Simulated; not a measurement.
Initial-state core-level shifts of neutral neptunium when its valence configuration changes from [Rn] 5f4 6d1 7s2. Method: non-relativistic Kohn-Sham, TPSS, spin-polarised, spherical densities, point nucleus; open shells are filled with parallel spins first (spin-orbit coupling, left out, can overturn this in heavy ions); meta-GGA in the generalised Kohn-Sham scheme; relativity is left out, which matters for an element this heavy; computed with a radial shooting solver on a logarithmic mesh with Libxc functionals. Shifts are changes of the shell-averaged eigenvalues in eV (positive: less bound); the change of the density at the nucleus, which sets a Mossbauer isomer shift, is in e/bohr^3, on a base of 5.809e+05.

valence	3s	3p	4f	6s	density at nucleus
5f4 6d2 7s1	+2.250	+2.251	+2.248	+2.267	-9.23
5f4.5 6d0.5 7s2	+2.990	+2.985	+2.946	+1.308	-5.94
5f4 6d1 7s1 7p1	-0.701	-0.701	-0.701	-0.673	-6.87
5f4 6d2 7p1	+1.262	+1.263	+1.258	+1.265	-17.17
5f3 6d1 7s2 7p1	-9.486	-9.479	-9.361	-5.611	+17.47
5f4 7s2 7p1	-3.106	-3.107	-3.099	-3.011	+4.90
5f3 6d2 7s1 7p1	-6.904	-6.895	-6.791	-3.180	+4.53
5f4 6d0.5 7s2 7p0.5	-1.562	-1.563	-1.559	-1.527	+2.40
5f5 7s2	+5.906	+5.898	+5.827	+2.664	-11.85

Cost: 10 timed runs behind this needed 0.33 to 0.4 s of wall time each (median 0.36 s), on one thread (processor not recorded).
